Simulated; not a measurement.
Reaction (substitution at a C–C bond): `CCC(C)(O)CC` + `[SiH3]OBS` → `CSBO[SiH3]` + `CCC(C)(C)O`

Gas-phase electronic energies from the program, PBE0-D4/def2-TZVP geometries. CCSD(T)/CBS is the MP2 limit (def2-TZVPP, def2-QZVPP) plus CCSD(T) − MP2 in def2-TZVPP, frozen cores. DFT in def2-TZVPP. B3LYP here is the variant with VWN-RPA as its local correlation; programs differ in this. One conformer a species, not always the lowest.

`CCC(C)(O)CC`:

```xyz
21

C     1.262   -1.550    0.608
C     0.930   -0.707   -0.610
C    -0.412    0.018   -0.563
C    -1.574   -0.966   -0.588
O    -0.428    0.791   -1.763
C    -0.546    0.944    0.650
C     0.560    1.974    0.789
H     1.328   -0.947    1.516
H     2.226   -2.047    0.477
H     0.517   -2.331    0.781
H     1.708    0.045   -0.766
H     0.929   -1.330   -1.510
H    -1.509   -1.605   -1.471
H    -1.588   -1.598    0.302
H    -2.527   -0.428   -0.621
H    -1.287    1.218   -1.830
H    -1.514    1.454    0.565
H    -0.613    0.336    1.558
H     0.688    2.532   -0.141
H     1.518    1.510    1.033
H     0.331    2.686    1.584
```

`[SiH3]OBS`:

```xyz
9

Si    0.958   -0.934   -0.378
O     0.194    0.490   -0.687
B    -0.763    1.309   -0.204
S    -1.738    1.025    1.290
H     2.388   -0.644   -0.126
H     0.373   -1.614    0.808
H     0.804   -1.800   -1.570
H    -1.015    2.322   -0.788
H    -1.201   -0.153    1.656
```

`CSBO[SiH3]`:

Cartesian coordinates in Å:
```
C 0.976 -1.877 -1.505
S 0.422 -0.222 -1.035
B -0.129 -0.453 0.662
O -0.629 0.578 1.379
Si -0.901 2.184 1.089
H 0.862 -2.557 -0.662
H 0.380 -2.232 -2.344
H 2.024 -1.834 -1.800
H -0.051 -1.540 1.162
H -1.815 2.343 -0.069
H -1.523 2.739 2.312
H 0.385 2.871 0.811
```

`CCC(C)(C)O`:

Z-matrix (Å, degrees):
```
C
C 1 1.518
H 1 1.093 2 112.0
H 1 1.093 2 112.0 3 -121.3
H 1 1.092 2 110.3 3 119.4
C 2 1.527 1 115.9 3 60.6
H 2 1.094 1 110.0 3 -61.0
H 2 1.094 1 110.0 3 -177.7
C 6 1.523 2 111.7 1 62.3
C 6 1.523 2 111.7 1 -62.3
O 6 1.427 2 103.8 1 180.0
H 9 1.094 6 110.3 2 175.1
H 9 1.092 6 110.3 2 55.6
H 9 1.092 6 111.8 2 -65.5
H 10 1.092 6 110.3 2 -55.6
H 10 1.094 6 110.3 2 -175.1
H 10 1.092 6 111.8 2 65.5
H 11 0.961 6 108.0 2 180.0
```

| level | ΔE (kJ/mol) | difference from CCSD(T)/CBS |
| --- | --- | --- |
| PBE-D4 | 2.2 | -4.6 |
| r2SCAN-D4 | 3.5 | -3.3 |
| PBE0-D4 | 4.8 | -2.0 |
| B3LYP-D4 | 4.5 | -2.3 |
| ωB97X-V | 6.7 | -0.1 |
| ωB97M-V | 7.2 | 0.4 |
| B2PLYP | 3.1 | -3.7 |
| PBE | -0.8 | -7.6 |
| r2SCAN | 2.3 | -4.5 |
| PBE0 | 2.1 | -4.7 |
| B3LYP | 0.3 | -6.5 |
| HF/def2-TZVPP | 3.8 | -3.0 |
| MP2/def2-TZVPP | 8.0 | 1.2 |
| SCS-MP2/def2-TZVPP | 7.0 | 0.2 |
| CCSD/def2-TZVPP | 9.9 | 3.1 |
| CCSD(T)/def2-TZVPP | 9.3 | 2.5 |
| HF/def2-QZVPP | 3.5 | -3.3 |
| MP2/def2-QZVPP | 6.4 | -0.4 |
| SCS-MP2/def2-QZVPP | 5.4 | -1.4 |
| HF/CBS(def2) | 3.4 | -3.4 |
| MP2/CBS(def2) | 5.4 | -1.4 |
| CCSD/CBS(def2) | 7.4 | 0.6 |
| CCSD(T)/CBS | 6.8 | 0 |

Largest T1 diagnostic among the species: 0.013.

The D4 term adds +4.3 kJ/mol with B3LYP and +2.7 kJ/mol with PBE0; it sums over pairs of atoms, weighted by their polarisabilities, and B3LYP, whose exchange is more repulsive, gets the larger term. In def2-TZVPP, CCSD(T) changes the Hartree–Fock value by +5.6 kJ/mol (the triples alone add −0.6 kJ/mol) and MP2 changes it by +4.2 kJ/mol.

CCSD(T)/CBS has its own doubt, a few kJ/mol and more with outer-core shells, so smaller differences from it don't rank the levels.

Wall-clock times of runs on species here (9 to 21 atoms): PBE0-D4/def2-TZVPP single point (4 runs), 1.9 to 3.9 s each on 2 to 4 threads, plus one NVIDIA H100 GPU for 2 of the runs; B3LYP-D4/def2-TZVPP single point (4 runs), 2.2 to 6.5 s each on 2 to 4 threads, plus one NVIDIA H100 GPU for 2 of the runs; wB97X-V/def2-TZVPP single point (4 runs), 2.6 to 13 s each on 2 to 4 threads, plus one NVIDIA H100 GPU for 2 of the runs; wB97M-V/def2-TZVPP single point (4 runs), 3.6 to 16 s each on 2 to 4 threads, plus one NVIDIA H100 GPU for 2 of the runs; PBE0-D4/def2-TZVP relaxation (4 runs), 8.5 to 35 s each on 2 to 4 threads, plus one NVIDIA H100 GPU for 2 of the runs; PBE0-D4/def2-TZVP vibrational analysis (2 runs), 2.2 to 2.8 min each on 2 to 4 threads. They ran on AMD EPYC 7R13 or Arm Neoverse V1 (where recorded). Some hosts and some GPUs were shared, and the program was a development build.
